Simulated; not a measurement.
Input (CCSD(T)/aug-cc-pVDZ):

Input:
```yaml
crystal:
  periodic: [false, false, false]
  atoms:
    - {symbol: C, position_ang: [2.01962942, 0.03654930, -0.25219718]}
    - {symbol: C, position_ang: [0.84107937, -0.24744500, 0.00776197]}
    - {symbol: C, position_ang: [-0.56243470, -0.49639828, 0.27901808]}
    - {symbol: O, position_ang: [-1.41500704, 0.62914212, -0.10445646]}
    - {symbol: H, position_ang: [-0.75143795, -0.68065096, 1.34701849]}
    - {symbol: H, position_ang: [-0.94041737, -1.37362502, -0.26678270]}
    - {symbol: H, position_ang: [-0.77773291, 1.26490288, -0.45208132]}
basis:
  gaussian:
    orbitals: aug-cc-pVDZ
total_charge: -1
magnetization: {spin_polarized: false}
correlation: {method: ccsd_t, electrons: outside_noble_gas}
output: {forces: true}
```

Output:

```
WARN dft: RAYON_NUM_THREADS=4 ignored (pool sized by the plan → 4); use --threads N
Functional definition: HF
integrals: 0.22 GiB planned
1188 factors; integrals over basis functions are off by at most 9.9e-4 eV
mean field: 0.43 GiB planned
mean field evaluation 1: about -5170.4640 eV, gradient 3.2e1 eV
mean field evaluation 2: about -5170.4645 eV, gradient 3.2e1 eV
mean field evaluation 4: about -5173.7085 eV, gradient 4.6e0 eV
mean field evaluation 8: about -5173.7966 eV, gradient 3.0e-1 eV
mean field evaluation 16: about -5173.7884 eV, gradient 1.6e0 eV
mean field -5173.79718562 eV, -190.1335396457 hartree, gradient 1.9e-6 eV, S^2 0.000000; 0 other end points of the search recorded, 0 dependent functions left out
4 core orbitals not correlated
reference -5173.79718562 eV, -190.1335396457 hartree; 11, 11 occupied and 104, 104 virtual orbitals, 1188 factors
densities: 1.20 GiB planned
second order -16.72001876 eV of doubles, -0.00000000 eV of singles
coupled cluster: 0.67 GiB planned
cycle   1  -16.73748605 eV  change   -1.7e-2 eV  update   1.1e-1
cycle   2  -17.22141649 eV  change   -4.8e-1 eV  update   3.3e-2
cycle   3  -17.34465956 eV  change   -1.2e-1 eV  update   1.7e-2
cycle   4  -17.33998008 eV  change    4.7e-3 eV  update   5.0e-3
cycle   5  -17.34005755 eV  change   -7.7e-5 eV  update   2.4e-3
cycle   6  -17.34069841 eV  change   -6.4e-4 eV  update   8.8e-4
cycle   7  -17.34029155 eV  change    4.1e-4 eV  update   4.0e-4
cycle   8  -17.34010442 eV  change    1.9e-4 eV  update   1.7e-4
cycle   9  -17.34011012 eV  change   -5.7e-6 eV  update   7.5e-5
cycle  10  -17.34011217 eV  change   -2.1e-6 eV  update   2.7e-5
cycle  11  -17.34009106 eV  change    2.1e-5 eV  update   1.2e-5
cycle  12  -17.34010048 eV  change   -9.4e-6 eV  update   6.2e-6
cycle  13  -17.34010188 eV  change   -1.4e-6 eV  update   2.6e-6
perturbative correction -0.74630971 eV, -0.0274263761 hartree
the calculation of the forces begins
Total energy: -5191.88359721 eV, -190.7982030123 hartree
Atom 0 at     2.019629     0.036549    -0.252197 Å, force     2.872344     0.713866    -0.642895 eV/Å
Atom 1 at     0.841079    -0.247445     0.007762 Å, force    -1.936701    -0.552289     0.463947 eV/Å
Atom 2 at    -0.562435    -0.496398     0.279018 Å, force    -0.603795    -0.111613     0.118633 eV/Å
Atom 3 at    -1.415007     0.629142    -0.104456 Å, force    -0.274711     0.139978    -0.027938 eV/Å
Atom 4 at    -0.751438    -0.680651     1.347018 Å, force    -0.047146    -0.043935     0.376873 eV/Å
Atom 5 at    -0.940417    -1.373625    -0.266783 Å, force    -0.116049    -0.296600    -0.211534 eV/Å
Atom 6 at    -0.777733     1.264903    -0.452081 Å, force     0.106058     0.150594    -0.077085 eV/Å
Dipole moment:    -1.405320    -0.114790     0.213857 e Å
```
